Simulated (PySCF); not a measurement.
Al(H)3(SH2) (AlH5S), SMILES S.[AlH3] (of its parts, which are bonded in the computed structure), neutral, multiplicity 1. The structure is a stationary point at PBE0-D3(BJ)/def2-TZVP.

TDDFT-LC-ωPBE/def2-SVPD (PySCF) puts the lowest singlet excitations at 6.84, 6.92, 7.09, 7.68, 7.83, 7.90 eV.

Problem. What are the lowest excitation roots from ADC(2)/aug-cc-pVDZ in PySCF? (Estimate from the structure and the level; the computed values follow.)

Solution. 6.83, 6.94, 7.23, 7.32, 7.64, 7.75 eV. S1 differs by -0.01 eV (second minus first; roots are paired by order, and the bases may differ).
